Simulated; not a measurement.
## Energy profile

The step: CH₇NSi ([CH3][SiH2][NH2]) + NH₃ → SiN₂H₆ ([NH2][SiH2][NH2]) + CH₄; bonds formed: Si1–N7, C2–H6; bonds broken: Si1–C2, H6–N7 (atoms numbered as in the saddle structure below).

Si1  (-0.094, -0.142, -0.718)
C2  (1.139, -0.942, 0.996)
H3  (-0.962, -1.315, -1.044)
H4  (1.186, -0.464, -1.437)
N5  (-0.285, 1.390, -1.477)
H6  (-0.108, -0.333, 1.138)
N7  (-1.164, 0.335, 0.789)
H8  (2.025, -0.313, 0.896)
H9  (1.310, -1.891, 0.484)
H10  (1.022, -1.176, 2.065)
H11  (0.276, 1.630, -2.277)
H12  (-1.075, 2.000, -1.356)
H13  (-2.085, -0.080, 0.844)
H14  (-1.184, 1.299, 1.096)
(Å)

Electronic energies by CCSD(T) at an estimated basis limit (MP2 extrapolated from triple and quadruple zeta, plus CCSD(T) − MP2 in triple zeta), on PBE0-D4/def2-TZVP structures; CH₁₀N₂Si, closed shell; no counterpoise correction. Program: an electronic-structure code. Basis: def2-TZVPP and def2-QZVPP. Cores are frozen in the correlated methods. Extrapolation: Hartree–Fock as exp(−7.88 √X), correlation as X^−2.97.

Give the profile in kcal/mol, counted from the separated reactants. (To be estimated.)

By the calculation:
```json
{"point": "separated: CH₇NSi (linked as [CH3][SiH2][NH2]; Si1, C2, H3, H4, N5, H8, H9, H10, H11, H12; singlet) + NH₃ (H6, N7, H13, H14; singlet)", "kcal/mol": "0.00"}
{"point": "start structure", "kcal/mol": "-4.07"}
{"point": "saddle", "kcal/mol": "49.81"}
{"point": "end structure", "kcal/mol": "-16.48"}
{"point": "separated: SiN₂H₆ (linked as [NH2][SiH2][NH2]; Si1, H3, H4, N5, N7, H11, H12, H13, H14; singlet) + CH₄ (C2, H6, H8, H9, H10; singlet)", "kcal/mol": "-15.83"}
```

T1 diagnostic: at most 0.011.

For scale, one of the runs: CCSD(T)/def2-TZVPP, 275 basis functions, launched by `dft run in.yaml --threads 8 --pin off --events-out ev --progress --plain --max-ram 19148MiB`. The run took 29 s on 8 CPU threads of an AMD EPYC 9R45 (shared host), with 7.6 GiB of host memory at its peak.
